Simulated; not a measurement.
Reactions of C2H7NSi2, SMILES `C1=N[SiH2]C[SiH2]1`.

Isolated molecules relaxed with PBE0-D4/def2-TZVP; ΔE leaves out vibrations. CCSD(T)/CBS is the MP2 limit (def2-TZVPP, def2-QZVPP) plus CCSD(T) − MP2 in def2-TZVPP, frozen cores. This one scheme is used for every species, atoms too. Open shells (•) are unrestricted, without spin–orbit coupling. Spin–orbit coupling would lower the free atoms: a little for C, Si. Each species was taken in one conformer, which may not be the lowest.

```tsv
reaction	MP2/CBS(def2) (eV)	CCSD(T)/CBS(def2) (eV)
`C1=N[SiH2]C[SiH2]1` → 2 C• + 7 H• + N• + 2 Si•	46.09	45.61
`C1=N[SiH2]C[SiH2]1` → `CC1=N[SiH2][SiH2]1`	1.06	1.01
`C1=N[SiH2]C[SiH2]1` → `[SiH3]/N=C1\C[SiH2]1`	2.28	2.26
`C1=N[SiH2]C[SiH2]1` → `NC1=C[SiH]1[SiH3]`	2.12	2.11
`C1=N[SiH2]C[SiH2]1` → `[SiH3]C1=CN1[SiH3]`	3.58	3.60
```

Largest T1 diagnostic: 0.014, for `[SiH3]/N=C1\C[SiH2]1`.

Wall times of runs on species here: CCSD(T)/def2-TZVPP single point (5 runs), 42 s to 2.9 min each. They ran on 4 threads of various Arm Neoverse and Intel Xeon processors. Shared hosts; development build.
